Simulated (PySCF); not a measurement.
The same groups moved round the core (styrene silyl+mercapto). Gas-phase values, no solvent. One relaxed conformer stands for each flexible species; it need not be the lowest. Strings in code marks are SMILES.

Method: PBE-D3(BJ)/def2-TZVP // B3LYP-D3(BJ)/def2-SVP (PySCF). All candidates: neutral, multiplicity 1. Excitations are Tamm–Dancoff values on a coarser integration grid. The basis has no diffuse functions, so Rydberg states are missing or too high.

| Item | Value |
|---|---|
| HOMO | -5.31 eV |
| HOMO–LUMO gap | 3.09 eV |
| S1 excitation (TDA) | 3.93 eV |

### Question
Identify which member has these values.
(A) `C=Cc1ccc(S)cc1[SiH3]` (C–C–C–C torsion 16°, C–C–S–H torsion -2°)
(B) `C=C([SiH3])c1ccccc1S` (Si–C–C–C torsion -98°, C–C–S–H torsion 22°)
(C) `C=C([SiH3])c1cccc(S)c1` (Si–C–C–C torsion 38°, C–C–S–H torsion 178°)
(D) `C=Cc1cc(S)ccc1[SiH3]` (C–C–C–C torsion -23°, C–C–S–H torsion 2°)

### Answer
A, `C=Cc1ccc(S)cc1[SiH3]` (C–C–C–C torsion 16°, C–C–S–H torsion -2°). The others give `C=Cc1cc(S)ccc1[SiH3]` (C–C–C–C torsion -23°, C–C–S–H torsion 2°): -5.52 eV, 3.23 eV, 3.54 eV; `C=C([SiH3])c1cccc(S)c1` (Si–C–C–C torsion 38°, C–C–S–H torsion 178°): -5.43 eV, 3.29 eV, 3.53 eV; `C=C([SiH3])c1ccccc1S` (Si–C–C–C torsion -98°, C–C–S–H torsion 22°): -5.41 eV, 3.58 eV, 3.72 eV
